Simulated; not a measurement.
Born–Oppenheimer molecular dynamics of BClF₂H₂O (7 atoms, charge 0, multiplicity 1). It starts at the highest image of a converged band, a first-order saddle point between two minima.

All numbers below come from RKS PBE-D4/def2-SVP.

* ensemble: NVE (velocity Verlet)
* time step: 0.5 fs
* steps asked: 200
* starting velocities drawn for: 300 K
* seed: 9604

Frames 0.5 fs apart, positions in Å.

Velocities at 10 fs (Å/ps):

```
B -3.21 -1.98 -0.17
O 4.32 2.32 -0.86
H 12.12 -13.16 3.00
F -1.58 -0.86 3.60
F -1.36 -0.48 -4.16
Cl 0.04 0.49 0.89
H 7.94 5.71 -8.25
```

```xyz
7
Properties=species:S:1:pos:R:3 time_fs=10 energy_less_start_eV=0.103 T=141
B -0.038 0.145 0.123
O 0.054 -0.070 1.579
H -0.661 -0.479 2.097
F 1.137 -0.159 -0.451
F -1.190 -0.121 -0.521
Cl 0.076 2.308 0.605
H 0.050 1.273 1.631
7
Properties=species:S:1:pos:R:3 time_fs=10.5 energy_less_start_eV=0.105 T=137
B -0.039 0.143 0.123
O 0.057 -0.069 1.579
H -0.655 -0.486 2.098
F 1.136 -0.160 -0.449
F -1.191 -0.121 -0.523
Cl 0.076 2.309 0.605
H 0.054 1.276 1.627
7
Properties=species:S:1:pos:R:3 time_fs=11 energy_less_start_eV=0.107 T=134
B -0.041 0.142 0.123
O 0.059 -0.068 1.579
H -0.650 -0.493 2.098
F 1.135 -0.160 -0.447
F -1.191 -0.121 -0.525
Cl 0.076 2.309 0.606
H 0.059 1.279 1.623
7
Properties=species:S:1:pos:R:3 time_fs=11.5 energy_less_start_eV=0.109 T=131
B -0.042 0.141 0.123
O 0.061 -0.067 1.578
H -0.646 -0.500 2.097
F 1.134 -0.161 -0.445
F -1.192 -0.121 -0.527
Cl 0.076 2.309 0.606
H 0.063 1.281 1.619
7
Properties=species:S:1:pos:R:3 time_fs=12 energy_less_start_eV=0.111 T=128
B -0.044 0.139 0.123
O 0.063 -0.066 1.578
H -0.641 -0.506 2.095
F 1.133 -0.161 -0.444
F -1.192 -0.121 -0.529
Cl 0.076 2.310 0.606
H 0.068 1.284 1.616
7
Properties=species:S:1:pos:R:3 time_fs=12.5 energy_less_start_eV=0.112 T=127
B -0.045 0.137 0.123
O 0.065 -0.065 1.578
H -0.637 -0.513 2.092
F 1.132 -0.161 -0.442
F -1.193 -0.121 -0.531
Cl 0.076 2.310 0.607
H 0.074 1.286 1.613
7
Properties=species:S:1:pos:R:3 time_fs=13 energy_less_start_eV=0.113 T=125
B -0.046 0.136 0.123
O 0.067 -0.064 1.578
H -0.634 -0.520 2.088
F 1.131 -0.161 -0.441
F -1.193 -0.121 -0.533
Cl 0.076 2.311 0.607
H 0.079 1.288 1.610
7
Properties=species:S:1:pos:R:3 time_fs=13.5 energy_less_start_eV=0.113 T=125
B -0.047 0.133 0.124
O 0.069 -0.063 1.578
H -0.630 -0.526 2.083
F 1.130 -0.162 -0.439
F -1.194 -0.122 -0.534
Cl 0.076 2.311 0.607
H 0.085 1.290 1.608
7
Properties=species:S:1:pos:R:3 time_fs=14 energy_less_start_eV=0.113 T=125
B -0.048 0.131 0.124
O 0.071 -0.062 1.578
H -0.627 -0.533 2.078
F 1.129 -0.162 -0.438
F -1.194 -0.122 -0.536
Cl 0.076 2.312 0.608
H 0.090 1.292 1.607
7
Properties=species:S:1:pos:R:3 time_fs=14.5 energy_less_start_eV=0.113 T=126
B -0.049 0.129 0.124
O 0.072 -0.061 1.579
H -0.624 -0.538 2.071
F 1.128 -0.162 -0.436
F -1.195 -0.122 -0.538
Cl 0.076 2.312 0.608
H 0.096 1.294 1.606
7
Properties=species:S:1:pos:R:3 time_fs=15 energy_less_start_eV=0.112 T=126
B -0.050 0.126 0.124
O 0.074 -0.060 1.579
H -0.621 -0.544 2.063
F 1.127 -0.162 -0.435
F -1.195 -0.122 -0.539
Cl 0.076 2.313 0.608
H 0.102 1.295 1.606
7
Properties=species:S:1:pos:R:3 time_fs=15.5 energy_less_start_eV=0.112 T=127
B -0.051 0.123 0.125
O 0.076 -0.059 1.579
H -0.618 -0.550 2.055
F 1.126 -0.162 -0.434
F -1.195 -0.122 -0.541
Cl 0.076 2.314 0.608
H 0.107 1.297 1.606
```

Of the whole run (100 fs, mean temperature of the second half 911 K): The conserved energy stayed within 0.032 meV per atom of its start (net change 0.014 meV per atom), so the integration is sound. The kinetic energy rose, since the run started high on the potential surface and went downhill. It ends in pieces (BF2HO + ClH), so much of that is their flight and rotation, not heat. A run of 0.1 ps of so small a system gives no equilibrium averages. The orbitals stay closed-shell, which can raise the energy where a bond breaks towards radicals; this wasn't checked here.

Time of the run: 3.3 min on 2 threads of Arm Neoverse V2, with other jobs on the host, peak memory 0.11 GiB.
